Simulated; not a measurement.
Fl I, 114 electrons, occupied as [Rn] 5f14 6d10 7s2 7p2 (a chosen configuration; the ground configuration is not known).

Method: scalar-relativistic Kohn-Sham, LDA (Slater exchange, Perdew-Wang correlation), spin-polarised, spherical densities, point nucleus; open shells are filled with parallel spins first (spin-orbit coupling, left out, can overturn this in heavy ions); computed with a radial shooting solver on a logarithmic mesh with Libxc functionals.

Energy parts (eV):
| part | energy |
|---|---|
| total | -1344555.88 |
| kinetic | 1854466.22 |
| electron-nucleus | -3654258.84 |
| Hartree | 473896.44 |
| exchange-correlation | -18659.70 |

Orbitals (lengths in bohr, moments of r in powers of bohr; <r^-3> diverges for s and p1/2; r(max) is where P^2 peaks; r(90%) holds 90 % of the orbital's charge):
orbital,occ.,eigenvalue (eV),<r>,<r^-3>,r(90%),r(max)
1s up,1,-203760.2,0.009361,-,0.0180,0.004916
1s down,1,-203760.2,0.009361,-,0.0180,0.004916
2s up,1,-41893.97,0.03945,-,0.0627,0.03275
2s down,1,-41893.96,0.03945,-,0.0627,0.03275
2p up,3,-30715.64,0.04061,127100,0.0669,0.03109
2p down,3,-30715.63,0.04061,127100,0.0669,0.03109
3s up,1,-11268.85,0.1035,-,0.153,0.09551
3s down,1,-11268.85,0.1035,-,0.153,0.09551
3p up,3,-8303.343,0.1145,33740,0.172,0.1055
3p down,3,-8303.336,0.1145,33740,0.172,0.1055
3d up,5,-6637.432,0.1060,2865,0.164,0.08759
3d down,5,-6637.426,0.1060,2865,0.164,0.08759
4s up,1,-3248.886,0.2210,-,0.316,0.2122
4s down,1,-3248.878,0.2210,-,0.316,0.2122
4p up,3,-2293.624,0.2513,9872,0.362,0.2408
4p down,3,-2293.615,0.2513,9872,0.362,0.2408
4d up,5,-1660.810,0.2597,792.2,0.382,0.2438
4d down,5,-1660.801,0.2597,792.2,0.382,0.2438
4f up,7,-1081.776,0.2459,186.0,0.373,0.2048
4f down,7,-1081.768,0.2459,186.0,0.373,0.2048
5s up,1,-861.0057,0.4344,-,0.611,0.4218
5s down,1,-860.9915,0.4344,-,0.611,0.4218
5p up,3,-541.6256,0.5084,2874,0.719,0.4889
5p down,3,-541.6107,0.5083,2874,0.719,0.4889
5d up,5,-309.4054,0.5722,204.7,0.823,0.5372
5d down,5,-309.3866,0.5722,204.7,0.823,0.5372
6s up,1,-165.2738,0.8768,-,1.23,0.8294
6s down,1,-165.2374,0.8768,-,1.23,0.8294
5f up,7,-98.2270,0.6730,35.86,1.01,0.5887
5f down,7,-98.2022,0.6729,35.87,1.01,0.5887
6p up,3,-77.5808,1.105,603.5,1.57,1.015
6p down,3,-77.5392,1.105,603.9,1.57,1.015
6d up,5,-17.2479,1.553,26.12,2.32,1.296
6d down,5,-17.0375,1.541,26.49,2.29,1.294
7s up,1,-16.2219,2.160,-,3.13,1.876
7s down,1,-15.6353,2.136,-,3.09,1.863
7p up,2,-3.7672,3.540,40.98,5.36,2.848
7p down,0,-2.8301,3.630,40.76,5.61,2.817

The highest occupied level is 7p up at -3.767 eV. The density falls to 0.001 e/bohr^3 at r = 4.83 bohr. Spin moment in Bohr magnetons: 2. Summed over all electrons, <r^2> = 92.52 bohr^2, which gives a Langevin (diamagnetic) susceptibility term of -73.3 x 10^-6 cm^3/mol.

The run behind this needed 0.47 s (wall time) on one thread (processor not recorded).
